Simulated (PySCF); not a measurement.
**Telling isomers of C₅H₆F₄Si apart by NMR**

PySCF 2.14.0 with density-fitted response routines calculation with coordinates at the GFN2-xTB level and PBE0/pcSseg-1 with gauge-including orbitals; averaged over atoms made equivalent by symmetry, fast rotation or ring inversion, no solvent, no relativistic terms, single conformer.

δ = σ(ref) − σ, references computed at the same level: ¹H, ¹³C vs TMS. Splittings of carbon signals by F and P are missing where no couplings were computed. Where no couplings were computed, multiplicities follow the n + 1 count of equivalent neighbours, and m marks all less simple cases (inequivalent or close neighbours, rings, F or P nearby). Shifts are as computed. Against solution values, carbons near 30 ppm lie about +3 ppm off and those near 130 ppm about +5 ppm. Of 1309 compounds with measured shifts, 239 miss one by over three times the rms of a fit or turn the order of signals round; such compounds aren't used in these exercises.

(1) Tabulate the signals of `C=C[Si@@H]1C[C@]1(F)C(F)(F)F`, `FC(F)=C(F)[C@@H]1C[C@@H](F)[SiH2]1` and their relative energies.

(2) What is the quickest way to tell C=C[Si@@H]1C[C@]1(F)C(F)(F)F from FC(F)=C(F)[C@@H]1C[C@@H](F)[SiH2]1?

Answers

(1) 
```json
{"SMILES": "C=C[Si@@H]1C[C@]1(F)C(F)(F)F", "carbon types": "2×C 1×CH 2×CH2", "δC": "149.4, 136.4, 136.2, 86.5, 11.9", "δH": "6.73 (m, 1H), 6.58 (m, 1H), 6.21 (m, 1H), 3.95 (m, 1H), 1.60 (m, 1H), 1.33 (m, 1H)", "E rel. (kcal/mol)": "0.0"}
{"SMILES": "FC(F)=C(F)[C@@H]1C[C@@H](F)[SiH2]1", "carbon types": "2×C 2×CH 1×CH2", "δC": "164.3, 139.6, 90.4, 38.6, 23.3", "δH": "5.33 (m, 1H), 5.05 (m, 1H), 5.05 (m, 1H), 3.16 (m, 1H), 3.10 (m, 1H), 3.04 (m, 1H)", "E rel. (kcal/mol)": "13.6"}
```

Energies are electronic energies at PBE0/pcSseg-1 on these geometries, without zero-point or thermal terms, each for the one conformer computed, which needn't be the lowest.

(2) Both give the same number of carbon signals, but DEPT or the intensities differ. The first has a terminal =CH2 carbon at 149.4 ppm, the second an allylic sp3 CH bonded to Si at 23.3 ppm. Their most deshielded carbons lie at 149.4 and 164.3 ppm. In the proton spectra the most deshielded non-exchanging signals are 6.73 (m, 1H) and 5.33 (m, 1H).

Cost: of two timed runs behind this (PBE0/pcSseg-1 NMR shielding; inputs of 16 atoms), the shorter needed 67 s of wall time and the longer 69 s, on one thread of Arm Neoverse N1. The hosts were shared with other jobs, which can slow a run.
